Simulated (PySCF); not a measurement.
## Where the electron goes

Species: C5H6N2.
Structure used (GFN2-xTB), in Å, numbered top down from 1:
```xyz
13
C5H6N2 angstrom
N      2.144   -0.301   -0.019
C      0.795   -0.035   -0.015
C     -0.149   -1.037    0.221
C     -1.493   -0.727    0.139
C     -1.860    0.573   -0.175
N     -0.977    1.532   -0.398
C      0.304    1.241   -0.320
H      2.762    0.489    0.066
H      2.445   -1.134    0.461
H      0.179   -2.039    0.462
H     -2.243   -1.482    0.319
H     -2.899    0.863   -0.251
H      0.989    2.058   -0.509
```

Method: TDDFT CAM-B3LYP/def2-SVPD, vertical, gas phase, core orbitals frozen in the response in PySCF.

Kohn–Sham orbitals with the atoms that hold most of them (Löwdin shares over 4%, at most four atoms; ? is withheld):

```tsv
orbital	ε (eV)	atoms
HOMO-3	-11.18	N1 35%, N6 17%, C2 14%, C5 13%
HOMO-2	-9.30	C4 26%, C3 25%, N6 16%, C7 12%
HOMO-1	-8.65	?
HOMO	?	?
LUMO	0.47	N6 21%, C3 21%, C7 16%, C4 15%
LUMO+1	1.12	C2 18%, C5 16%, C4 13%, C7 9%
LUMO+2	1.30	N1 15%, H9 15%, C2 12%, C3 11%
```

Q: Which atoms hold the HOMO, and with what shares?

A: N1 (bonded to C and 2 H) 27%; C5 (bonded to C, N and H) 16%; C2 (bonded to 2 C and N) 14%; C7 (bonded to C, N and H) 14%. By element: carbon 44% or more, nitrogen 27% or more.

Q: Give the leading atoms of the HOMO-1.

A: N6 (bonded to 2 C) 59%; C7 (bonded to C, N and H) 11%; C5 (bonded to C, N and H) 11%; C4 (bonded to 2 C and H) 5%. By element: nitrogen 59% or more, carbon 27% or more.

Q: What is the HOMO energy, and the HOMO–LUMO gap?

A: ε(HOMO) = -7.47 eV; the gap is 7.93 eV (0.2916 hartree).

Q: How does S1 compare with the orbital gap of 7.93 eV?

A: S1 is at 4.81 eV (f = 0.068), 3.12 eV below the gap, made of HOMO→LUMO (92%). Without the coupling terms of the response equations the lowest excitation would equal the gap.

Q: One configuration dominates each of S1, S2, S5 and S8. Which, and how do the shares of the two leading atoms of either orbital change from the occupied to the empty one?

A: 
- S1 (4.81 eV, f 0.068), HOMO→LUMO (92%): N1 27% → at most 15%, C5 16% → at most 15%, N6 at most 14% → 21%, C3 at most 14% → 21%
- S2 (5.07 eV, f 0.0045), HOMO-1→LUMO (97%): N6 59% → 21%, C7 11% → 16%, C3 at most 6% → 21%
- S5 (5.86 eV, f 0.0043), HOMO-1→LUMO+1 (82%): N6 59% → at most 10%, C7 11% → 9%, C2 at most 6% → 18%, C5 11% → 16%
- S8 (7.03 eV, f 0.332), HOMO-2→LUMO (75%): C4 26% → 15%, C3 25% → 21%, N6 16% → 21%

Löwdin shares depend on the basis, the more so with diffuse functions.

The TDDFT CAM-B3LYP/def2-SVPD run behind this (13 atoms in its input) needed 44 s of wall time on one thread (processor not recorded).
